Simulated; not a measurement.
An input meant for MnO3Br (MnBrO₃) (charge 0, triplet).

```yaml
crystal:
  periodic: [false, false, false]
  atoms:
    - {symbol: Mn, position_ang: [0.084279, 0.146009, 0.060728]}
    - {symbol: O, position_ang: [0.064687, 0.079406, 1.592912]}
    - {symbol: O, position_ang: [1.516368, 0.106584, -0.486971]}
    - {symbol: O, position_ang: [-0.685128, 1.366207, -0.460364]}
    - {symbol: Br, position_ang: [0.084279, 0.146009, 0.360728]}
basis:
  gaussian: {orbitals: cc-pVDZ}
magnetization: {spin_polarized: true, initial_magnetization: 2}
hamiltonian: {xc: {name: wPBEh}}
scf: {omitted_lower_state_checks: [starts]}
```

```sh
$ dft run in.yaml --threads 4 --pin off --events-out ev --progress --plain --max-ram 3916MiB
```

It prints (some lines left out):

```
Functional definition: wPBEh
1178 factors; integrals over basis functions are off by at most 6.7e-4 eV
60 factors; integrals over basis functions are off by at most 1.5e-5 eV
mean field evaluation 1: about -100767.8171 eV, gradient 9.3e1 eV
mean field evaluation 2: about -100766.9764 eV, gradient 6.9e1 eV
mean field evaluation 4: about -100780.6697 eV, gradient 1.6e1 eV
mean field evaluation 8: about -100781.4932 eV, gradient 2.3e-1 eV
mean field evaluation 16: about -100781.8317 eV, gradient 4.1e-3 eV
mean field evaluation 32: about -100781.8317 eV, gradient 1.7e-5 eV
a density is far from that of the atoms, so the factors are made again for it
1436 factors; integrals over basis functions are off by at most 8.6e-5 eV
72 factors; integrals over basis functions are off by at most 9.4e-7 eV
mean field -100781.83202488 eV, -3703.6640145349 hartree, gradient 1.3e-5 eV, S^2 2.014069; 0 other end points of the search recorded, 0 dependent functions left out
reference -100781.83207060 eV, -3703.6640162152 hartree; 43, 41 occupied and 69, 71 virtual orbitals, 1436 factors
Total energy: -100781.83207060 eV, -3703.6640162152 hartree
Checks for a lower state left out: starts
```

In this input one atom was put on top of another. Self-consistency was reached. The result belongs to that input, not to the species as meant.

The run behind this (5 atoms in its input) took 13 s on 4 threads of Arm Neoverse V1. The host was shared, so the time is rough. The program was a development build.
